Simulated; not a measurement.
Mean bond length (Å) of eight molecules of H, C, N, O, S and their like: PBE-D3(BJ) beside B3LYP-D3(BJ), computed with an electronic-structure code for isolated molecules in the bases named; differences from unrounded values. The eight are the first of their class met in an unordered collection, after screening for sound electronic states; none was chosen by its value. Each level has its own optimised geometry.

```csv
molecule,basis,B3LYP-D3(BJ)
"H₂O₄S, SMILES OS(O)(=O)=O",def2-SVP,1.347
"O3S, SMILES O=S(=O)=O",def2-TZVP,1.427
"COS, SMILES C(=S)=O",def2-TZVP,1.359
"dimethyl ether (C₂H₆O), SMILES O(C)C",def2-TZVP,1.174
"2,3-dihydro-1,4-oxaselenine (C4H6OSe), SMILES C1=C[Se]CCO1",def2-SVP,1.342
"trans-(1R,2R)-2-methoxycyclopropan-1-ol (C₄H₈O₂), SMILES CO[C@@H]1C[C@H]1O",def2-SVP,1.241
"thiolane (C₄H₈S), SMILES C1CCCS1",def2-SVP,1.316
"C₄H₆OSe, SMILES [SeH]COC=C=C",def2-SVP,1.304
```

Problem. Estimate the PBE-D3(BJ) values and say how PBE-D3(BJ) differs from B3LYP-D3(BJ) over the set. (The exact figures need the calculation; the answer reports its results.)

Solution. 
| molecule | PBE-D3(BJ) | difference |
|---|---|---|
| H₂O₄S, SMILES OS(O)(=O)=O | 1.362 | 0.015 |
| O3S, SMILES O=S(=O)=O | 1.444 | 0.018 |
| COS, SMILES C(=S)=O | 1.368 | 0.009 |
| dimethyl ether (C₂H₆O), SMILES O(C)C | 1.182 | 0.008 |
| 2,3-dihydro-1,4-oxaselenine (C4H6OSe), SMILES C1=C[Se]CCO1 | 1.349 | 0.006 |
| trans-(1R,2R)-2-methoxycyclopropan-1-ol (C₄H₈O₂), SMILES CO[C@@H]1C[C@H]1O | 1.248 | 0.007 |
| thiolane (C₄H₈S), SMILES C1CCCS1 | 1.321 | 0.006 |
| C₄H₆OSe, SMILES [SeH]COC=C=C | 1.313 | 0.008 |
PBE-D3(BJ) lies below B3LYP-D3(BJ) in 0 and above it in 8 of the eight; the mean signed difference is 0.010 and the largest 0.018 Å.
